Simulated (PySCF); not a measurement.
C₅H₁₂Si, charge -1, doublet, geometry from GFN2-xTB (a state made from the parent by changing its charge; the spin is typed, not shown lowest) (in this run its highest filled SCF level lies above zero, so its values depend strongly on the basis, on diffuse functions most of all); PySCF with MP2/STO-3G.

Starting point, a job that works:

PySCF was given this input:
```python
from pyscf import gto, scf, mp

mol = gto.M(
    atom='''
C     2.160037   -0.841484    1.283490
C     1.485530    0.212292    0.650847
Si   -0.148899    0.142983   -0.144297
C    -0.690799    1.887145   -0.743973
C    -1.549618   -0.528196    1.032183
C    -0.571647   -0.996744   -1.699375
H     3.151848   -0.717700    1.695638
H     1.657100   -1.768476    1.512467
H     2.092720    1.098054    0.466271
H    -1.690055    2.140423   -0.395858
H    -0.698283    1.955224   -1.829381
H    -0.015359    2.652212   -0.373990
H    -1.693463    0.110564    1.902079
H    -2.515936   -0.635845    0.538652
H    -1.265988   -1.510587    1.402976
H     0.031988   -0.736228   -2.569265
H    -0.352404   -2.037319   -1.462791
H    -1.618609   -0.950163   -2.005664
''',
    basis='sto-3g',
    charge=-1,
    spin=1,
    verbose=3,
)

mf = scf.UHF(mol)
mf.kernel()

pt = mp.MP2(mf)
pt.kernel()
print('E(MP2) = %.10f' % pt.e_tot)
mf.analyze()
```

It converges to -479.68819 Eh.

Edit:
```diff
     spin=1,
+    unit='Bohr',
 )
```

What happens when this is run?

unit='Bohr' was typed over coordinates in ångström. The run ends without an error, but with the wrong result: -464.44466 Eh against -479.68819 Eh for the correct input (15.24 Eh). Signs: nuclear repulsion 555.04 Eh in place of 293.72 Eh; <S^2> 0.75 in place of 0.76; MP2 correlation energy -0.1478 Eh in place of -0.2883 Eh.

Edit:
```diff
     charge=-1,
-    spin=1,
 )
```

Predict the outcome of the edited job.

spin was left out for an open shell. The run stops with an error: `RuntimeError: Electron number 57 and spin 0 are not consistent`.

Edit:
```diff
 mf = scf.UHF(mol)
-mf.kernel()
```

What happens when this is run?

The SCF wasn't run ahead of the correlated step. The program accepts it and gives the same energy as the correct input, -479.68819 Eh, so here the slip does no harm.

Edit:
```diff
 ''',
-    basis='sto-3g',
+    basis='sto-33g',
     charge=-1,
```

What happens when this is run?

The basis name is misspelt as sto-33g. The run stops with an error: `pyscf.lib.exceptions.BasisNotFoundError: sto-33g`.
